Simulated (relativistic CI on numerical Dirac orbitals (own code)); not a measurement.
**Slater and spin-orbit integrals, Bk25+**

These numbers are calculated, not measured: Dirac-Coulomb-Breit CI, KLI orbitals optimised for each configuration, model QED (radiative potential, 1s self-energy scaled to tabulated hydrogen-like ionisation energies), unscaled Slater integrals (own radial code, finite nucleus).

Slater integrals F^k, G^k are unscaled and averaged over j, outside the closed core [Kr] 4d10 4f14; ζ comes from projecting the Hamiltonian with its Breit term on Σ l·s of the shell.

- 5s²5p⁶5d⁴: F^2(5d,5d) = 149950, F^4(5d,5d) = 103760, ζ(5d) = 48941 cm⁻¹; <r>(5d) = 0.6972, <r^2>(5d) = 0.546 (bohr units).
- 5s²5p⁶5d³5f: F^2(5d,5d) = 149980, F^4(5d,5d) = 103770, ζ(5d) = 49138, F^2(5d,5f) = 139470, F^4(5d,5f) = 95237, G^1(5d,5f) = 172810, G^3(5d,5f) = 110850, G^5(5d,5f) = 81012, ζ(5f) = 7600.4 cm⁻¹; <r>(5d) = 0.6969, <r^2>(5d) = 0.5455, <r>(5f) = 0.7674, <r^2>(5f) = 0.6671 (bohr units).
- 5s²5p⁵5d⁵: ζ(5p) = 482590, F^2(5d,5d) = 150040, F^4(5d,5d) = 103820, F^2(5p,5d) = 155250, G^1(5p,5d) = 192310, G^3(5p,5d) = 122930, ζ(5d) = 49163 cm⁻¹; <r>(5p) = 0.6331, <r^2>(5p) = 0.4487, <r>(5d) = 0.6967, <r^2>(5d) = 0.5452 (bohr units).

Give the Racah parameters of the d shell in 5s²5p⁶5d⁴.

B = F²/49 − 5F⁴/441 = 1884 cm⁻¹ and C = 35F⁴/441 = 8235 cm⁻¹.

Averages of the first 10 configurations, taken without configuration mixing, which lowers the lowest level and can move excited configurations by several eV; other configurations of the list can lie among them:

| Configuration | Parity | States | Average energy above the lowest level (eV) |
| --- | --- | --- | --- |
| 5s²5p⁶5d⁴ | even | 210 | 38.7 |
| 5s²5p⁶5d³5f | odd | 1680 | 191.2 |
| 5s²5p⁵5d⁵ | odd | 1512 | 198.6 |
| 5s²5p⁶5d³6s | even | 240 | 193.7 |
| 5s²5p⁶5d³5g | even | 2160 | 325.7 |
| 5s5p⁶5d⁵ | even | 504 | 341.0 |
| 5s²5p⁶5d³6p | odd | 720 | 251.7 |
| 5s²5p⁶5d²5f6s | odd | 1260 | 347.6 |
| 5s5p⁶5d⁴5f | odd | 5880 | 492.7 |
| 5s²5p⁶5d²6s6p | odd | 540 | 408.4 |

Time and hardware: the calculation behind this took 3.2 s of wall time on one thread of AMD EPYC 7R43 (Zen 3). The host was shared with other jobs, which can slow a run.
